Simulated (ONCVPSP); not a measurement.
**How hard is this barium ONCV potential?**

```
Element                 : Ba
Generator               : ONCVPSP 4.0.1
Type                    : optimised norm-conserving Vanderbilt (ONCV)
Functional              : Wu-Cohen
Relativity              : scalar-relativistic
Frozen core             : [Xe]
Valence charge          : 2
Reference configuration : 5d0.5 6s1.5
Partial waves           : 6s: rc 4.00 bohr, ncon 4, nbas 7, qcut 1.6 1/bohr, 2 projectors, debl 2.2 Ha; p scattering state at 0.03 Ha: rc 4.15 bohr, ncon 4, nbas 8, qcut 2.3 1/bohr, 2 projectors, debl 3.2 Ha; 5d: rc 3.40 bohr, ncon 3, nbas 8, qcut 4.7 1/bohr, 2 projectors, debl 3.1 Ha
Local potential         : polynomial inside 2.50 bohr (lpopt 5, dvloc0 0 Ha)
Core correction         : Teter function, fcfact 4.75, rcfact 1.55
```

In the p channel the program set the typed energies aside and used 0.050, 3.250 Ha.

Question: For each optimised wave give the share of its norm inside rc, the residual kinetic energy above qcut (Ha) and the cutoffs (Ha) for errors of 10, 1, 0.1 and 0.01 mHa per electron.

Answer:

```json
{"wave": "6s", "norm inside rc": "0.331", "residual KE": "4.4e-04", "10 mHa": "0.6", "1 mHa": "1.1", "0.1 mHa": "2.8", "0.01 mHa": "6.3"}
{"wave": "s projector 2", "norm inside rc": "0.255", "residual KE": "4.7e-01", "10 mHa": "8.3", "1 mHa": "10.6", "0.1 mHa": "12.1", "0.01 mHa": "16.6"}
{"wave": "p projector 1", "norm inside rc": "0.382", "residual KE": "5.9e-05", "10 mHa": "0.6", "1 mHa": "1.4", "0.1 mHa": "2.7", "0.01 mHa": "10.7"}
{"wave": "p projector 2", "norm inside rc": "0.204", "residual KE": "2.3e-01", "10 mHa": "12.7", "1 mHa": "16.0", "0.1 mHa": "19.3", "0.01 mHa": "27.5"}
{"wave": "5d", "norm inside rc": "0.519", "residual KE": "9.9e-10", "10 mHa": "3.3", "1 mHa": "4.8", "0.1 mHa": "6.2", "0.01 mHa": "7.4"}
{"wave": "d projector 2", "norm inside rc": "0.172", "residual KE": "2.8e-06", "10 mHa": "6.0", "1 mHa": "8.4", "0.1 mHa": "9.7", "0.01 mHa": "11.2"}
```

The occupied waves need 4.8 Ha and 6.2 Ha for 1 and 0.1 mHa. The cutoffs count occupied waves only; projector 2 of the p channel, the hardest unoccupied one, needs 16 Ha at the loose tolerance. Note: no bound ghost flagged; GHOST(+) flagged for s at 13.0 eV, p at 72.5 eV, s at 83.6 eV. 1 of 4 tests not solved or not reliable.

Timing: the ONCVPSP run behind this took 8.1 s of wall time on one thread (processor not recorded).
